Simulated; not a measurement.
All-electron atom: the rubidium ion Rb4+ in [Ar] 3d10 4s2 4p3 (the NIST ground configuration). Method: Dirac Kohn-Sham, PBE, spin-unpolarised, spherical densities, point nucleus; open shells are shared between the two j in proportion to 2j + 1; speed of light set to 102.777 atomic units (0.75 times the physical value, a model run); computed with a radial shooting solver on a logarithmic mesh with Libxc functionals.

Spin-orbit splittings of the eigenvalues, e(l+1/2) - e(l-1/2), with zeta = 2 splitting/(2l+1) and mean radii in bohr:

\begin{tabular}{lrrrrr}
shell & occ. & splitting (eV) & zeta (eV) & <r> j=l-1/2 & <r> j=l+1/2 \\ \hline
2p & 6 & 112.0 & 74.64 & 0.1485 & 0.1559 \\
3p & 6 & 16.95 & 11.30 & 0.5014 & 0.5201 \\
3d & 10 & 2.756 & 1.102 & 0.5201 & 0.5267 \\
4p & 3 & 2.172 & 1.448 & 1.481 & 1.525 \\
\end{tabular}

Timing: the run behind this needed 0.08 s of wall time on one thread (processor not recorded).
